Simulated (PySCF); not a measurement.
CH3Cl2FOSi, SMILES CO[Si](F)(Cl)Cl. Atoms are numbered in the order given.

```xyz
9

C     -2.3114    -0.1282    -1.2266
O     -0.9710     0.3327    -1.1516
Si     0.1800    -0.1495    -0.1091
F      0.6602    -1.6527    -0.4364
Cl     1.7778     1.0953    -0.2969
Cl    -0.5316    -0.1658     1.8141
H     -2.7985    -0.1006    -0.2375
H     -2.3525    -1.1588    -1.6167
H     -2.8602     0.5326    -1.9122
```
Charge 0, spin multiplicity 1.

Coordinates come from a B3LYP-D3(BJ)/def2-SVP optimisation. Other conformers were not sampled.

These are PySCF with PBE/def2-TZVP values and carry that method's errors.

ESP charges are fitted to the potential on shells at 1.4 to 2.0 van der Waals radii. Atomic charges (e):

```json
[
 {"atom": "C1", "IAO": "-0.22", "meta-Löwdin": "-0.13", "ESP fit": "-0.20", "Löwdin": "-0.35"},
 {"atom": "O2", "IAO": "-0.61", "meta-Löwdin": "-0.57", "ESP fit": "-0.14", "Löwdin": "0.11"},
 {"atom": "Si3", "IAO": "1.43", "meta-Löwdin": "1.31", "ESP fit": "0.15", "Löwdin": "-0.71"},
 {"atom": "F4", "IAO": "-0.50", "meta-Löwdin": "-0.47", "ESP fit": "-0.11", "Löwdin": "0.04"},
 {"atom": "Cl5", "IAO": "-0.26", "meta-Löwdin": "-0.24", "ESP fit": "-0.02", "Löwdin": "0.30"},
 {"atom": "Cl6", "IAO": "-0.29", "meta-Löwdin": "-0.26", "ESP fit": "-0.04", "Löwdin": "0.27"},
 {"atom": "H7", "IAO": "0.14", "meta-Löwdin": "0.12", "ESP fit": "0.11", "Löwdin": "0.11"},
 {"atom": "H8", "IAO": "0.15", "meta-Löwdin": "0.12", "ESP fit": "0.14", "Löwdin": "0.11"},
 {"atom": "H9", "IAO": "0.16", "meta-Löwdin": "0.13", "ESP fit": "0.12", "Löwdin": "0.12"}
]
```

Problem. Give the Mayer and Wiberg (Löwdin basis) orders of the bonds. (Estimate from the structure and the level; the computed values follow.)

Solution. 
```tsv
bond	Mayer	Wiberg
C1–O2	0.94	1.48
O2–Si3	1.30	1.64
Si3–F4	1.18	1.74
Si3–Cl5	1.26	1.89
Si3–Cl6	1.19	1.84
C1–H7	0.96	0.93
C1–H8	0.96	0.94
C1–H9	0.96	0.94
```
